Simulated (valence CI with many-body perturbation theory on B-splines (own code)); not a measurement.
## Mc CXI: calculated level list

Level of theory: valence CI with perturbative core correlation (CI+MBPT): three valence electrons over a frozen Dirac-Fock core [He], a basis of 9 s, 9 p, 8 d, 6 f, 3 g, 1 h functions for each j, with the one-electron correlation potential Σ1, the two-electron term Σ2, the three-electron term Σ3, Breit, model QED; selected CI, second order for the rest, scaled by the run's own slope (own B-spline code, finite nucleus).

The last digits are not significant, and no measured levels were compared; by estimate large intervals hold to a few tenths of a per cent, small ones and those within an open d or f shell to about a per cent. The start configuration was taken from a lighter ion of the sequence.

Levels 1 to 42 of 42, with energies above the lowest level, (2s^2 2p1/2) J=1/2. "Leading %" is the weight of the configuration and term that name the level; weights of strongly mixed levels are sums over their largest components and can fall short, so below about 35 % the name and the second component can differ from the true leading terms, or belong to a minority configuration. In the jj column 3d3/2^4 stands for four electrons in 3d with j = 3/2. Lifetimes count E1, E2, E3, M1 and M2 decay at the calculated energies, and are blank where another channel may lead or the interval is too uncertain; long ones can be off by a factor of two.

| No. | Configuration | Term | J | E (eV) | Leading % | g | Lifetime | Leading jj |
| --- | --- | --- | --- | --- | --- | --- | --- | --- |
| 1 | 2s²2p | ²P° | 1/2 | 0 | 100 | 0.512 |  | 2s^2 2p1/2 (100 %) |
| 2 | 2s2p² | ⁴P | 1/2 | 470 | 45 | 1.868 | 30.1 ps | 2s 2p1/2^2 (100 %) |
| 3 | 2s²2p | ²P° | 3/2 | 13332 | 98 | 1.241 | 35.5 fs | 2s^2 2p3/2 (98 %) |
| 4 | 2s2p² | ⁴P | 3/2 | 13595 | 89 | 1.555 | 46.3 fs | 2s 2p1/2 2p3/2 (100 %) |
| 5 | 2s2p² | ²D | 5/2 | 13626 | 66 | 1.220 | 1.65 ps | 2s 2p1/2 2p3/2 (100 %) |
| 6 | 2s2p² | ²D | 3/2 | 13789 | 60 | 0.911 | 573 as | 2s 2p1/2 2p3/2 (100 %) |
| 7 | 2s2p² | ²P | 1/2 | 13796 | 67 | 1.274 | 555 as | 2s 2p1/2 2p3/2 (100 %) |
| 8 | 2p³ | ²P° | 3/2 | 14260 | 50 | 1.244 | 773 as | 2p1/2^2 2p3/2 (98 %) |
| 9 | 2s2p² | ⁴P | 5/2 | 26972 | 66 | 1.361 | 2.27 fs | 2s 2p3/2^2 (100 %) |
| 10 | 2s2p² | ²S | 1/2 | 27189 | 67 | 1.846 | 722 as | 2s 2p3/2^2 (100 %) |
| 11 | 2s2p² | ²P | 3/2 | 27193 | 56 | 1.118 | 372 as | 2s 2p3/2^2 (100 %) |
| 12 | 2p³ | ⁴S° | 3/2 | 27479 | 56 | 1.387 | 376 as | 2p1/2 2p3/2^2 (100 %) |
| 13 | 2p³ | ²D° | 5/2 | 27487 | 100 | 1.095 | 383 as | 2p1/2 2p3/2^2 (100 %) |
| 14 | 2p³ | ²P° | 1/2 | 27612 | 100 | 0.511 | 368 as | 2p1/2 2p3/2^2 (100 %) |
| 15 | 2s²3s | ²S | 1/2 | 33697 | 97 | 1.938 | 326 as | 2s^2 3s (97 %) |
| 16 | 2s²3p | ²P° | 1/2 | 33829 | 92 | 0.625 | 3.89 fs | 2s^2 3p1/2 (92 %) |
| 17 | 2s2p3s | ⁴P° | 1/2 | 33942 | 87 | 2.324 | 350 as | 2s 2p1/2 3s (98 %) |
| 18 | 2s2p3s | ⁴P° | 3/2 | 33968 | 56 | 1.437 | 322 as | 2s 2p1/2 3s (100 %) |
| 19 | 2s2p3p | ⁴D | 1/2 | 34041 | 73 | 0.173 | 584 as | 2s 2p1/2 3p1/2 (100 %) |
| 20 | 2s2p3s | ²P° | 1/2 | 34061 | 95 | 0.527 | 376 as | 2s 2p1/2 3s (96 %) |
| 21 | 2s2p3p | ⁴D | 3/2 | 34063 | 38 | 0.991 | 215 as | 2s 2p1/2 3p1/2 (100 %) |
| 22 | 2s2p3p | ⁴P | 1/2 | 34205 | 43 | 1.812 | 328 as | 2s 2p1/2 3p1/2 (98 %) |
| 23 | 2p²3s | ⁴P | 1/2 | 34501 | 43 | 1.942 | 383 as | 2p1/2^2 3s (96 %) |
| 24 | 2p²3p | ²P° | 1/2 | 34581 | 48 | 0.603 | 145 as | 2p1/2^2 3p1/2 (97 %) |
| 25 | 2s²3p | ²P° | 3/2 | 37772 | 97 | 1.292 | 3.00 fs | 2s^2 3p3/2 (97 %) |
| 26 | 2s²3d | ²D | 3/2 | 37862 | 96 | 0.760 | 77.1 as | 2s^2 3d3/2 (96 %) |
| 27 | 2s2p3p | ⁴P | 3/2 | 38013 | 34 | 1.400 | 1.84 fs | 2s 2p1/2 3p3/2 (100 %) |
| 28 | 2s2p3p | ²D | 5/2 | 38042 | 44 | 1.250 | 3.75 fs | 2s 2p1/2 3p3/2 (100 %) |
| 29 | 2s2p3p | ²D | 3/2 | 38058 | 44 | 1.153 | 964 as | 2s 2p1/2 3p3/2 (99 %) |
| 30 | 2s2p3p | ²P | 1/2 | 38064 | 44 | 1.363 | 486 as | 2s 2p1/2 3p3/2 (100 %) |
| 31 | 2s2p3d | ⁴F° | 3/2 | 38091 | 64 | 0.591 | 252 as | 2s 2p1/2 3d3/2 (100 %) |
| 32 | 2s2p3d | ²F° | 5/2 | 38120 | 40 | 0.931 | 497 as | 2s 2p1/2 3d3/2 (100 %) |
| 33 | 2s2p3d | ²P° | 3/2 | 38140 | 29 | 1.042 | 69.9 as | 2s 2p1/2 3d3/2 (100 %) |
| 34 | 2s2p3d | ⁴D° | 1/2 | 38148 | 51 | 0.472 | 63.3 as | 2s 2p1/2 3d3/2 (100 %) |
| 35 | 2p²3p | ²P° | 3/2 | 38543 | 37 | 1.291 | 819 as | 2p1/2^2 3p3/2 (97 %) |
| 36 | 2p²3d | ²D | 3/2 | 38612 | 44 | 0.758 | 436 as | 2p1/2^2 3d3/2 (97 %) |
| 37 | 2s²3d | ²D | 5/2 | 38644 | 97 | 1.162 | 102 as | 2s^2 3d5/2 (97 %) |
| 38 | 2s2p3d | ⁴P° | 5/2 | 38873 | 33 | 1.284 | 102 as | 2s 2p1/2 3d5/2 (100 %) |
| 39 | 2s2p3d | ²F° | 7/2 | 38902 | 44 | 1.169 | 103 as | 2s 2p1/2 3d5/2 (100 %) |
| 40 | 2s2p3d | ²F° | 5/2 | 38920 | 44 | 1.042 | 101 as | 2s 2p1/2 3d5/2 (100 %) |
| 41 | 2s2p3d | ²P° | 3/2 | 38928 | 40 | 1.151 | 100 as | 2s 2p1/2 3d5/2 (100 %) |
| 42 | 2p²3d | ²D | 5/2 | 39396 | 38 | 1.163 | 101 as | 2p1/2^2 3d5/2 (97 %) |

The ionisation energy to 2s² ¹S0 of the next ion comes out as 57654 eV. All 42 levels together are meant to be complete up to 39615 eV.

Time and hardware: the run behind this took 8.2 s of wall time on one thread of Arm Neoverse V2. The host was shared with other jobs.
